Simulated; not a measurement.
Consider the formal exchange of groups at a C–F bond: `FCOCF` + `CCF` → `FCCCOCF` + H–F.

Computed with an electronic-structure code on PBE0-D4/def2-TZVP structures; ΔE is electronic, products minus reactants. CBS: MP2 limit from def2 TZ/QZ plus the TZ coupled-cluster correction, frozen cores. This one scheme is used for every species. DFT in def2-TZVPP. One conformer a species, not always the lowest.

`FCOCF`:

```xyz
9

F     0.654    1.188   -1.351
C    -0.411    0.383   -1.021
O     0.026   -0.738   -0.343
C     0.415   -0.510    0.962
F    -0.685   -0.305    1.762
H    -1.098    0.983   -0.418
H    -0.876    0.036   -1.944
H     1.051    0.376    1.049
H     0.924   -1.412    1.304
```

`CCF`:

```xyz
8

C     0.277    0.585    0.416
C    -0.246   -0.603   -0.343
F    -0.751   -0.199   -1.569
H     0.674    0.263    1.382
H    -0.518    1.311    0.596
H     1.079    1.077   -0.139
H    -1.058   -1.100    0.197
H     0.543   -1.334   -0.539
```

`FCCCOCF`:

Cartesian coordinates in Å:
```
F -0.247 1.881 1.970
C -0.877 1.494 0.795
C 0.152 1.095 -0.231
C 0.976 -0.107 0.193
O 0.190 -1.265 0.443
C -0.093 -2.040 -0.638
F -1.090 -1.482 -1.428
H -1.539 0.659 1.035
H -1.474 2.340 0.445
H -0.362 0.887 -1.174
H 0.832 1.935 -0.405
H 1.733 -0.338 -0.568
H 1.490 0.107 1.131
H 0.779 -2.169 -1.294
H -0.471 -2.996 -0.273
```

H–F:

Cartesian coordinates in Å:
```
F -0.173 -0.244 -0.349
H 0.173 0.244 0.349
```

(1) Is it downhill or uphill in electronic energy at CCSD(T)/CBS, and by how much? (Best estimate.)

(2) What do these levels give: r2SCAN-D4, PBE, CCSD/def2-TZVPP, MP2/def2-QZVPP, HF/CBS(def2), MP2/CBS(def2)? (Estimate.)

Largest T1 diagnostic among the species: 0.012.

Results:

(1) Computed: Downhill: ΔE = -27.2 kJ/mol.

(2) The program gave: r2SCAN-D4 -11.1, PBE -8.0, CCSD/def2-TZVPP -19.8, MP2/def2-QZVPP -33.1, HF/CBS(def2) 6.4, MP2/CBS(def2) -35.1 kJ/mol.

From PBE to PBE0 (25 % exact exchange), in def2-TZVPP and without D4, ΔE moves by −3.3 kJ/mol. The D4 term adds −11.2 kJ/mol with B3LYP and −6.5 kJ/mol with PBE0; it sums over pairs of atoms, weighted by their polarisabilities, and B3LYP, whose exchange is more repulsive, gets the larger term.

B3LYP here is the variant with VWN-RPA as its local correlation; programs differ in this.

Wall-clock times of runs on species here (2 to 15 atoms): CCSD(T)/def2-QZVPP single point, 0.75 s on 2 threads; r2SCAN-D4/def2-TZVPP single point (4 runs), 0.5 to 3.1 s each on 2 threads, plus one NVIDIA H100 GPU for one of the runs; MP2/def2-QZVPP single point (3 runs), 4.5 to 11 s each on 2 threads, plus one NVIDIA H100 GPU for one of the runs; PBE0-D4/def2-TZVP vibrational analysis (3 runs), 1.2 to 60 s each on 2 threads. The processor was AMD EPYC 7R13 (where recorded). Some hosts and some GPUs were shared, so the times are rough. The program was a development build.
